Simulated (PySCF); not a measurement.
Isomers of C2H4OS. Isolated molecules, 0 K electronic values unless said otherwise. One relaxed conformer stands for each flexible species; it need not be the lowest. Strings in code marks are SMILES.

These are r2SCAN-D4/def2-TZVP in PySCF 2.14.0 values and carry that method's errors. Excitations are Tamm–Dancoff values on a coarser integration grid. The basis has no diffuse functions, so Rydberg states are missing or too high.

```csv
species,S1 oscillator strength,S1 excitation (TDA) (eV)
"`C(/S)=C\O` (H–O–C–C torsion -180°, C–C–S–H torsion 0°)",0.000,4.84
"`O/C=C\S` (H–O–C–C torsion 0°, C–C–S–H torsion -99°)",?,5.65
`C1OCS1`,0.000,4.41
`S=COC` (C–O–C–S torsion 0°),?,3.62
`CC(O)=S` (S–C–O–H torsion 0°),?,3.64
`CC(=O)S` (O–C–S–H torsion 0°),0.000,5.09
```

**Question.** What belongs in the gaps?

**Answer.** 
- `O/C=C\S` (H–O–C–C torsion 0°, C–C–S–H torsion -99°), S1 oscillator strength: 0.011
- `S=COC` (C–O–C–S torsion 0°), S1 oscillator strength: 0.000
- `CC(O)=S` (S–C–O–H torsion 0°), S1 oscillator strength: 0.000
